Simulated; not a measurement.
Reactions of AlF₃ (`[F][Al]([F])[F]`).

Calculated with an electronic-structure code (gas phase, PBE0-D4/def2-TZVP geometries, no zero-point term in ΔE). CBS: MP2 limit from def2 TZ/QZ plus the TZ coupled-cluster correction, frozen cores. This one scheme is used for every species. DFT in def2-TZVPP. For Br, Se outer-core shells are correlated without core-valence functions, which leaves a few kJ/mol of doubt a bond. Scalar relativity is left out up to krypton. One conformer a species, not always the lowest.

```json
{"reaction": "`[F][Al]([F])[F]` + `N[SiH2][SiH2][SeH]` → `[F][Al]([F])[SeH]` + `N[SiH2][SiH2]F`", "B2PLYP (eV)": "-0.01", "PBE-D4 (eV)": "0.05", "CCSD(T)/CBS(def2) (eV)": "0.06"}
{"reaction": "`[F][Al]([F])[F]` + `C=C` → `C=[CH][Al]([F])[F]` + H–F", "B2PLYP (eV)": "1.69", "PBE-D4 (eV)": "1.51", "CCSD(T)/CBS(def2) (eV)": "1.64"}
{"reaction": "`[F][Al]([F])[F]` + `CCO` → `CC[O][Al]([F])[F]` + H–F", "B2PLYP (eV)": "0.48", "PBE-D4 (eV)": "0.44", "CCSD(T)/CBS(def2) (eV)": "0.44"}
{"reaction": "`[F][Al]([F])[F]` + `C=CBr` → `C=[CH][Al]([F])[F]` + `FBr`", "B2PLYP (eV)": "3.62", "PBE-D4 (eV)": "3.39", "CCSD(T)/CBS(def2) (eV)": "3.70"}
{"reaction": "`[F][Al]([F])[F]` + H₂Se → `[F][Al]([F])[SeH]` + H–F", "B2PLYP (eV)": "0.64", "PBE-D4 (eV)": "0.47", "CCSD(T)/CBS(def2) (eV)": "0.55"}
```

Largest T1 diagnostic: 0.013, for `C=[CH][Al]([F])[F]`.

Wall-clock times of runs on species here (2 to 11 atoms): PBE-D4/def2-TZVPP single point (12 runs), 0.2 to 3.8 s each; PBE0-D4/def2-TZVP vibrational analysis (10 runs), 1.2 s to 2.7 min each. They ran on 2 to 4 threads of various AMD EPYC and Arm Neoverse processors (where recorded). Some hosts were shared, so the times are rough. The program was a development build.
